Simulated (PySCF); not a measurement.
The aim was a calculation of C6H12Sn (SMILES C=[CH][Sn]([CH3])([CH3])[CH]=C), singlet, at a GFN2-xTB geometry (such geometries of metal compounds can be far from the true shape) (all electrons, no relativity) with CASSCF(4,5)/STO-3G (PySCF).

The PySCF input:
```python
from pyscf import gto, scf, mcscf
import numpy

mol = gto.M(
    atom='''
C    -2.202542   -1.291244    1.632375
C    -1.299496   -0.330337    1.614209
Sn   -0.051748    0.170486   -0.093912
C    -0.499754    2.231767   -0.714689
C    -0.452762   -1.212380   -1.750387
C     2.040458    0.056289    0.483717
C     2.948220   -0.690727   -0.114066
H    -2.801602   -1.496266    2.508209
H    -2.390414   -1.920722    0.778391
H    -1.154819    0.268470    2.503218
H    -1.544154    2.317570   -0.990812
H     0.110241    2.502570   -1.568495
H    -0.296993    2.929532    0.089333
H    -0.236977   -2.233451   -1.457734
H     0.162366   -0.960950   -2.606609
H    -1.493265   -1.150574   -2.047276
H     2.337643    0.668267    1.324519
H     2.711853   -1.321240   -0.955060
H     3.978779   -0.707740    0.210971
''',
    basis='sto-3g',
    charge=0,
    spin=0,
    verbose=4,
)

mf = scf.RHF(mol)
mf.kernel()
mc = mcscf.CASSCF(mf, 5, 4)
mc.fix_spin_(ss=0.0)
mc.max_cycle_macro = 1
mc.kernel()
occ = numpy.linalg.eigvalsh(mc.fcisolver.make_rdm1(mc.ci, mc.ncas, mc.nelecas))[::-1]
ss = mc.fcisolver.spin_square(mc.ci, mc.ncas, mc.nelecas)[0]
print('natural occupations', occ.round(4), ' <S^2>', round(ss, 4))
```

Output, abridged:

```
CAS (2e+2e, 5o), ncore = 47, nvir = 17
max_cycle_macro = 1
max_cycle_micro = 4
conv_tol = 1e-07
conv_tol_grad = None
orbital rotation max_stepsize = 0.02
orbital rotation threshold for CI restart = 0.01
augmented hessian ah_max_cycle = 30
augmented hessian ah_conv_tol = 1e-12
augmented hessian ah_linear dependence = 1e-14
augmented hessian ah_level shift = 1e-08
augmented hessian ah_start_tol = 2.5
augmented hessian ah_start_cycle = 3
augmented hessian ah_grad_trust_region = 3
kf_trust_region = 3
kf_interval = 4
ci_response_space = 4
ci_grad_trust_region = 3
with_dep4 0
natorb = False
canonicalization = True
sorting_mo_energy = False
ao2mo_level = 2
internal_rotation = False
******** <class 'pyscf.fci.addons.SpinPenaltyFCISolver'> ********
max. cycles = 50
conv_tol = 1e-08
davidson only = True
linear dependence = 1e-12
level shift = 0.001
max iter space = 12
nroots = 1
pspace_size = 400
spin = None
CASCI E = -6194.71123379229  S^2 = 0.0000000
Set conv_tol_grad to 0.000316228
macro iter   1 ( 21 JK    4 micro), CASSCF E = -6194.74946190690  dE = -3.82281146e-02  S^2 = 0.0000000
               |grad[o]|=0.032  |grad[c]|=0.0553  |ddm|=0.0803  |maxRot[o]|=0.293
1-step CASSCF not converged,   1 macro ( 21 JK   4 micro) steps
CASSCF canonicalization
Density matrix diagonal elements [1.90582475e+00 1.91144288e+00 9.12413132e-02 9.10228063e-02
 4.68247721e-04]
CASSCF energy = -6194.74946190690
CASCI E = -6194.74946190690  E(CI) = -2.76682495400200  S^2 = 0.0000000
natural occupations [1.9115e+00 1.9058e+00 9.1400e-02 9.1000e-02 3.0000e-04]  <S^2> 0.0
```

### Question
What went wrong, and how is it mended?

### Answer
max_cycle_macro is too small. The run doesn't converge: `1-step CASSCF not converged,   1 macro ( 21 JK   4 micro) steps`. Mend: leave the default.
```diff
 mc.fix_spin_(ss=0.0)
-mc.max_cycle_macro = 1
 mc.kernel()
```
The mended run converges to -6194.76700 Eh.
